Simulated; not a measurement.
Task: The americium ion Am10+, configuration [Hg] 5f3 6p2 (the NIST ground configuration). Method: scalar-relativistic Kohn-Sham, BLYP, spin-unpolarised, spherical densities, point nucleus; computed with a radial shooting solver on a logarithmic mesh with Libxc functionals. Some entries of the table are withheld. Estimate them.

orbital  occ.  eigenvalue (eV)  r(max) (bohr)
1s          2        -125827.8       0.007639
2s          2        -23944.36        0.04588
2p          6        -19666.54        0.03962
3s          2        -6223.316         0.1302
3p          6        -5046.081            (1)
3d         10        -4080.556         0.1096
4s          2        -1729.058         0.2893
4p          6        -1345.211            (2)
4d         10        -978.2500         0.3137
4f         14              (3)         0.2706
5s          2        -505.9309         0.5951
5p          6        -384.3089         0.6623
5d         10        -260.6080         0.7406
6s          2        -186.5487            (4)
6p          2        -150.0630          1.383
5f          3        -143.5949         0.8926

Result: 
(1) 3p r(max) (bohr): 0.1339
(2) 4p r(max) (bohr): 0.3110
(3) 4f eigenvalue (eV): -595.8114
(4) 6s r(max) (bohr): 1.204

The run behind this needed 0.18 s of wall time on one thread (processor not recorded).
